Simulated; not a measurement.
Q: Species: Sg8+. Configuration: [Rn] 5f12. Calculated with a radial shooting solver on a logarithmic mesh with Libxc functionals: Dirac Kohn-Sham, LB94 model potential, spin-unpolarised, spherical densities, finite nucleus; open shells fill j = l - 1/2 first; Fermi nuclear charge, rms radius 5.97 fm (estimated from 0.836 A^(1/3) + 0.57 fm).

Spin-orbit splittings of the eigenvalues, e(l+1/2) - e(l-1/2), with zeta = 2 splitting/(2l+1) and mean radii in bohr:

| shell | occ. | splitting (eV) | zeta (eV) | <r> j=l-1/2 | <r> j=l+1/2 |
|---|---|---|---|---|---|
| 2p | 6 | ? | ? | 0.03513 | 0.04749 |
| 3p | 6 | 1915 | 1276 | 0.1090 | 0.1310 |
| 3d | 10 | 349.1 | 139.6 | 0.1120 | 0.1182 |
| 4p | 6 | 531.0 | 354.0 | 0.2486 | 0.2895 |
| 4d | 10 | 90.63 | 36.25 | 0.2817 | 0.2929 |
| 4f | 14 | 26.12 | 7.464 | 0.2731 | 0.2784 |
| 5p | 6 | 147.5 | 98.33 | 0.5149 | 0.5992 |
| 5d | 10 | 21.46 | 8.583 | 0.6419 | 0.6684 |
| 5f | 12 | 4.085 | 1.167 | 0.8091 | 0.8270 |
| 6p | 6 | 30.73 | 20.49 | 1.116 | 1.308 |
| 6d | 0 | 3.507 | 1.403 | 1.549 | 1.603 |

Estimate the 2p splitting.

A: 8028 eV (zeta = 5352 eV).

The calculation behind this took 0.27 s on one thread (processor not recorded).
